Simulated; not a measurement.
Reactions of `[CH3][GeH]([OH])[Cl]`.

Computed with an electronic-structure code on PBE0-D4/def2-TZVP structures; ΔE is electronic, products minus reactants. CBS: MP2 limit from def2 TZ/QZ plus the TZ coupled-cluster correction, frozen cores. This one scheme is used for every species. Functionals use def2-TZVPP. Elements past krypton have def2 core potentials. For Ge, Te outer-core shells are correlated without core-valence functions, which leaves a few kJ/mol of doubt a bond. Scalar relativity is left out up to krypton. Each species was taken in one conformer, which may not be the lowest.

```
                                                     reaction  CCSD(T)/CBS(def2) (kJ/mol)
                 `[CH3][GeH]([OH])[Cl]` → `CCl` + `[OH][GeH]`                         255
               `[CH3][GeH]([OH])[Cl]` → `[CH3][Ge][Cl]` + H₂O                         141
`[CH3][GeH]([OH])[Cl]` + H₂Te → `[CH3][GeH]([OH])[TeH]` + HCl                          10
   `[CH3][GeH]([OH])[Cl]` + H–F → `[CH3][GeH]([F])[Cl]` + H₂O                           ?
```

(1) Fill in the missing values. (An estimate is asked.)

Largest T1 diagnostic: 0.016, for `[OH][GeH]`.

Results:

(1) Computed: `[CH3][GeH]([OH])[Cl]` + H–F → `[CH3][GeH]([F])[Cl]` + H₂O: -29.0 kJ/mol.

Wall-clock times of runs on species here (2 to 10 atoms): PBE0-D4/def2-TZVPP single point (10 runs), 0.15 to 4.3 s each; PBE0-D4/def2-TZVP vibrational analysis (9 runs), 0.8 s to 1.8 min each. They ran on 2 to 4 threads of various AMD EPYC and Arm Neoverse processors (where recorded). Some hosts were shared with other jobs. The program was a development build.
